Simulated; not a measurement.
Reactions of C$_{5}$H$_{10}$O$_{3}$, SMILES `COCCOC(C)=O`.

Program: an electronic-structure code. Geometries: PBE0-D4/def2-TZVP. ΔE: electronic, gas phase. CBS: MP2 limit from def2 TZ/QZ plus the TZ coupled-cluster correction, frozen cores. This one scheme is used for every species, atoms too. For atomizations the MP2-based limit and the directly extrapolated one differ by several kJ/mol either way, and by 10 to 25 for some Ge, Se and Sn compounds, so smaller differences from it don't rank the levels. DFT in def2-TZVPP. B3LYP here is the variant with VWN-RPA as its local correlation; programs differ in this. No spin–orbit coupling; open shells (•) take unrestricted orbitals. Spin–orbit coupling would lower the free atoms: a little for C, O. Bonds to Se are less sure, by a few kJ/mol each and by 10 to 20 or more in all where they break to atoms, as the def2 sets lack core-valence functions. Scalar relativity is left out up to krypton. One conformer a species, not always the lowest.

| reaction | HF/CBS(def2) (kJ/mol) | ωB97M-V (kJ/mol) | PBE-D4 (kJ/mol) | B3LYP-D4 (kJ/mol) |
| --- | --- | --- | --- | --- |
| `COCCOC(C)=O` + NH₃ → `CC(N)=O` + `COCCO` | -6 | -2 | -6 | -4 |
| `COCCOC(C)=O` + H₂S → `COCCS` + `CC(=O)O` | -29 | -35 | -39 | -33 |
| `COCCOC(C)=O` + `S[SiH2][SeH]` → `CS[SiH2][SeH]` + `COCCOC=O` | 48 | 35 | 26 | 30 |
| `COCCOC(C)=O` + CH₃OH → `COCOC(C)=O` + `COC` | 11 | 15 | 12 | 11 |
| `COCCOC(C)=O` + H₂S → `COCS` + `COC(C)=O` | 12 | 9 | -1 | 5 |
| `COCCOC(C)=O` + `CCC(C)(C)O` → `CCC(C)(C)OC(C)=O` + `COCCO` | -2 | -8 | -7 | -7 |
| `COCCOC(C)=O` + H₂ → `COC(C)=O` + `COC` | -72 | -47 | -47 | -51 |
| `COCCOC(C)=O` → 5 C• + 10 H• + 3 O• | 5295 | 7408 | 7601 | 7382 |
| `COCCOC(C)=O` → `CCCOC` + `O=C=O` | -82 | -55 | -63 | -65 |
| `COCCOC(C)=O` → `COCCOC=O` + `[CH2]` (triplet) | 322 | 463 | 462 | 451 |

(1) Give the CCSD(T)/CBS values in the same order. (Best estimate.)

Largest T1 diagnostic: 0.018, for `O=C=O`.

Answers

(1) Computed: 2, -35, 34, 20, 10, -6, -46, 7381, -59, 461 kJ/mol.

Wall times of runs on species here (2 to 23 atoms): PBE0-D4/def2-TZVPP single point (21 runs), 0.05 to 23 s each on 2 to 5 threads, plus one NVIDIA H100 GPU for 5 of the runs; PBE0-D4/def2-TZVP vibrational analysis (13 runs), 0.15 s to 3.6 min each on 2 to 4 threads. They ran on various AMD EPYC, Arm Neoverse and Intel Xeon processors (where recorded). Some hosts and some GPUs were shared with other jobs. The program was a development build.
